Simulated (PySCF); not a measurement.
One ligand Y is varied and pulled off as a radical: Ta(F)4–Y. Isolated molecules, 0 K electronic values unless said otherwise. One relaxed conformer stands for each flexible species; it need not be the lowest. Multiplicities are imposed; where one is given, others were not computed. Strings in code marks are SMILES.

The HOMO from two functionals at the same geometries (PBE-D3(BJ)/def2-SVP), both in PySCF: PBE-D3(BJ)/def2-TZVP and B3LYP-D3(BJ)/def2-TZVP. B3LYP has the VWN-RPA correlation part, as in Gaussian. 

```json
[
 {"species": "Y = OH ([Ta(F)4(OH)])", "B3LYP-D3(BJ)/def2-TZVP (eV)": "-10.91"},
 {"species": "Y = CH3 ([Ta(F)4(CH3)])", "B3LYP-D3(BJ)/def2-TZVP (eV)": "-9.53"},
 {"species": "Y = OCH3 ([Ta(F)4(OCH3)])", "B3LYP-D3(BJ)/def2-TZVP (eV)": "-9.92"}
]
```

What does PBE-D3(BJ)/def2-TZVP give for each?


- Y = OH ([Ta(F)4(OH)]): -9.32
- Y = CH3 ([Ta(F)4(CH3)]): -8.29
- Y = OCH3 ([Ta(F)4(OCH3)]): -8.49
Over these rows, drawn at random from the members with no instability flagged (it was tested for open shells, ions and some series alone), PBE minus B3LYP-D3(BJ): mean +1.42 eV, from +1.25 eV to +1.59 eV.
